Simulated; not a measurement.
S0.75+, 15.25 electrons, occupied as [Ne] 3s2 3p(up 2.75, down 0.5) (fractional occupations, a model configuration). Method: scalar-relativistic Kohn-Sham, PBEsol, spin-polarised, spherical densities, finite nucleus; Fermi nuclear charge, rms radius 3.2611 fm; computed with a radial shooting solver on a logarithmic mesh with Libxc functionals.

Unscreened Slater integrals over Kohn-Sham orbitals (eV). They are taken over the spin-up orbitals.

| integral | value |
|---|---|
| F0(3p,3p) | 12.878 |
| F2(3p,3p) | 6.4822 |
| F0(3p,3s) | 13.781 |
| G1(3p,3s) | 9.0779 |
| F0(3p,2p) | 17.614 |
| F2(3p,2p) | 2.8426 |
| G0(3p,2p) | 1.1325 |
| G2(3p,2p) | 1.1207 |
| F0(3s,3s) | 14.898 |
| F0(3s,2p) | 19.843 |
| G1(3s,2p) | 1.4354 |
| F0(2p,2p) | 56.420 |
| F2(2p,2p) | 26.080 |

Derived for the open shells (J is the average intra-shell exchange parameter used in DFT+U). 3p: J = F2/5 = 1.296 eV.

The run behind this needed 0.07 s of wall time on one thread (processor not recorded).
